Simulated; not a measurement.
The numbers below are computed, except where a source is named.
Species: Tb I. Configuration: [Kr] 4d10 4f9 5s2 5p5 6s2 5d1 (not the ground configuration). Code: a radial shooting solver on a logarithmic mesh with Libxc functionals. Model: Dirac Kohn-Sham, exchange-only B88, spin-unpolarised, spherical densities, point nucleus; open shells fill j = l - 1/2 first.

Normalised radial functions P(r) = r R(r) (large component), r in bohr:

```
   r/bohr * 4f5/2 (the largest magnitude, 1.07, reaches the edge; | marks zero)
 0.002029 *
 0.002381 *
 0.002794 *
 0.003305 *
 0.003879 *
 0.004552 *
 0.005342 *
 0.006268 *
 0.007356 *
 0.008702 *
  0.01021 *
  0.01198 *
  0.01406 *
   0.0165 *
  0.01937 *
  0.02291 *
  0.02688 *
  0.03155 *
  0.03702 *
  0.04345 *
  0.05139 |*
  0.06031 |*
  0.07078 | *
  0.08306 |  *
  0.09747 |   *
   0.1144 |     *
   0.1353 |        *
   0.1588 |            *
   0.1863 |                 *
   0.2187 |                       *
   0.2566 |                              *
   0.3011 |                                     *
   0.3562 |                                             *
    0.418 |                                                  *
   0.4906 |                                                     *
   0.5757 |                                                      *
   0.6756 |                                                    *
   0.7991 |                                                *
   0.9378 |                                          *
    1.101 |                                    *
    1.291 |                             *
    1.516 |                       *
    1.779 |                 *
    2.104 |            *
    2.469 |        *
    2.897 |     *
      3.4 |   *
     3.99 | *
    4.682 |*
    5.539 |*
      6.5 *
    7.628 *
    8.951 *
     10.5 *
    12.33 *
    14.58 *
    17.11 *
    20.08 *
```

4f5/2: eigenvalue -5.041 eV, 0 radial nodes, <r> = 0.883 bohr, 90 % of the charge inside 1.54 bohr.

Timing: the run behind this needed 0.29 s of wall time on one thread (processor not recorded).
